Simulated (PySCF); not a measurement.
Theory: delta-SCF UKS SCAN, pcX-2 on the ionised atom, pcseg-1 elsewhere, spin-free X2C in PySCF. Geometries: PBE0-D3(BJ)/def2-SVP; isolated species, one conformer each. Values against the vacuum level.

Question: Rank by computed C 1s binding energy, lowest first.
A. C2 in `[CH2:1]=[CH:2][CH2:3][Cl:4]`
B. C2 in `[NH2:1][C:2](=[O:3])/[CH:4]=[CH:5]/[Cl:6]`
C. C3 in `[F:1][c:2]1[cH:3][cH:4][cH:5][n:6][c:7]1[F:8]`
D. C8 in `[F:1][CH:2]([F:3])[CH2:4][Si@@H:5]1[CH2:6][CH2:7][CH2:8][O:9]1`
E. C2 in `[F:1][c:2]1[cH:3][cH:4][c:5]([F:6])[n:7][cH:8]1`

Answer: A (291.12 eV), C (291.58 eV), D (292.04 eV), E (293.32 eV), B (294.02 eV).

From the lowest up, the atoms are bonded to: C (double bond), C and H (291.12); 2 C (aromatic in the SMILES) and H (291.58); O, C and 2 H (292.04); F and 2 C (aromatic in the SMILES) (293.32); O (double bond), N and C (294.02).

Question: Rank by computed O 1s binding energy, lowest first.
A. O4 in `[O:1]=[P:2]([O-:3])([OH:4])[OH:5]`
B. Oxygen in `FC(F)C[Si@@H]1CCCO1`
C. Oxygen in `NC(=O)/C=C/Cl`

Answer: A (533.78 eV), C (536.91 eV), B (537.59 eV).

From the lowest up, the atoms are bonded to: H and P in a species of charge -1 (533.78); C (double bond) (536.91); C and Si (537.59).

The basis sets have no added diffuse functions, a weakness for anions.

Time and hardware: 6 timed runs behind this (inputs of 7 to 19 atoms) took 18 s to 2.4 min of wall time each (median 52 s), on one thread of Arm Neoverse V1 or Intel Xeon 6975P-C (where recorded). Some hosts were shared, so the times are rough.
